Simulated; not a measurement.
`C=[N][AlH][SiH3]` + `[OH][In]([SH])[Br]` → `[SiH3][O][In]([SH])[Br]` + `C=[N][AlH2]`  (cleavage of the Si–Al bond)

Calculated with an electronic-structure code (gas phase, PBE0-D4/def2-TZVP geometries, no zero-point term in ΔE). CCSD(T)/CBS is the MP2 limit (def2-TZVPP, def2-QZVPP) plus CCSD(T) − MP2 in def2-TZVPP, frozen cores. DFT in def2-TZVPP. B3LYP here is the variant with VWN-RPA as its local correlation; programs differ in this. Elements past krypton have def2 core potentials. For Br, In outer-core shells are correlated without core-valence functions, which leaves a few kJ/mol of doubt a bond. Scalar relativity is left out up to krypton. One conformer a species, not always the lowest.

Problem. Is it downhill or uphill in electronic energy at CCSD(T)/CBS, and by how much? (Estimate.)

Solution. The program gave: Downhill: ΔE = -92.8 kJ/mol.

Problem. What do these levels give: PBE-D4, PBE0-D4, B3LYP-D4, ωB97X-V, ωB97M-V, B2PLYP, r2SCAN, SCS-MP2/def2-TZVPP, CCSD/def2-TZVPP, SCS-MP2/def2-QZVPP, MP2/CBS(def2), CCSD/CBS(def2)? (Estimate.)

Solution. The calculation gave: PBE-D4 -60.7, PBE0-D4 -71.7, B3LYP-D4 -90.1, ωB97X-V -89.9, ωB97M-V -95.1, B2PLYP -94.0, r2SCAN -81.6, SCS-MP2/def2-TZVPP -105.4, CCSD/def2-TZVPP -95.6, SCS-MP2/def2-QZVPP -106.5, MP2/CBS(def2) -102.0, CCSD/CBS(def2) -96.3 kJ/mol.

Largest T1 diagnostic among the species: 0.015.

From PBE to PBE0 (25 % exact exchange), in def2-TZVPP and without D4, ΔE moves by −11.2 kJ/mol. The D4 term adds −3.2 kJ/mol with B3LYP and −1.8 kJ/mol with PBE0; it sums over pairs of atoms, weighted by their polarisabilities, and B3LYP, whose exchange is more repulsive, gets the larger term.

Wall times of runs on species here (6 to 10 atoms): PBE-D4/def2-TZVPP single point (4 runs), 1.6 to 5.5 s each; B97M-V/def2-TZVPP single point (2 runs), 6 to 9 s each; wB97M-V/def2-TZVPP single point (4 runs), 7 to 26 s each; PBE0-D4/def2-TZVP vibrational analysis (2 runs), 51 s to 2.1 min each. They ran on 2 threads of various AMD EPYC, Arm Neoverse and Intel Xeon processors. The hosts were shared with other jobs. The program was a development build.
